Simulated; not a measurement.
`C[SiH2][SiH](C)F` + `[CH3][GeH]([OH])[Cl]` → `C[SiH2][SiH](C)Cl` + `[CH3][GeH]([OH])[F]`  (redistribution)

Gas-phase electronic energies from the program, PBE0-D4/def2-TZVP geometries. CCSD(T)/CBS adds triple-zeta CCSD(T) − MP2 to the extrapolated MP2 energy (def2 sets, frozen cores). DFT in def2-TZVPP. B3LYP here is the variant with VWN-RPA as its local correlation; programs differ in this. For Ge outer-core shells are correlated without core-valence functions, which leaves a few kJ/mol of doubt a bond. Scalar relativity is left out up to krypton. Each species was taken in one conformer, which may not be the lowest.

Is it downhill or uphill in electronic energy at CCSD(T)/CBS, and by how much? (An estimate is asked.)

Computed: Uphill: ΔE = +33.8 kJ/mol.

What do these levels give: PBE-D4, r2SCAN-D4, ωB97X-V, ωB97M-V, B2PLYP, r2SCAN, B3LYP, HF/def2-TZVPP, HF/def2-QZVPP, MP2/def2-QZVPP, SCS-MP2/def2-QZVPP, HF/CBS(def2)? (Best estimate.)

The program gave: PBE-D4 30.2, r2SCAN-D4 33.1, ωB97X-V 32.1, ωB97M-V 33.2, B2PLYP 35.7, r2SCAN 33.5, B3LYP 37.6, HF/def2-TZVPP 40.7, HF/def2-QZVPP 40.7, MP2/def2-QZVPP 32.4, SCS-MP2/def2-QZVPP 33.5, HF/CBS(def2) 40.7 kJ/mol.

Largest T1 diagnostic among the species: 0.011.

In def2-TZVPP, CCSD(T) changes the Hartree–Fock value by −6.2 kJ/mol (the triples alone add −1.3 kJ/mol) and MP2 changes it by −7.9 kJ/mol.

Wall times of runs on species here (9 to 14 atoms): PBE-D4/def2-TZVPP single point (4 runs), 1.6 to 2 s each on 2 to 4 threads, plus one NVIDIA H100 GPU for one of the runs; CCSD(T)/def2-TZVPP single point (4 runs), 4.2 s to 4.3 min each on 2 to 4 threads, plus one NVIDIA H100 GPU for one of the runs. They ran on various AMD EPYC and Arm Neoverse processors. The hosts and some GPUs were shared, and the program was a development build.
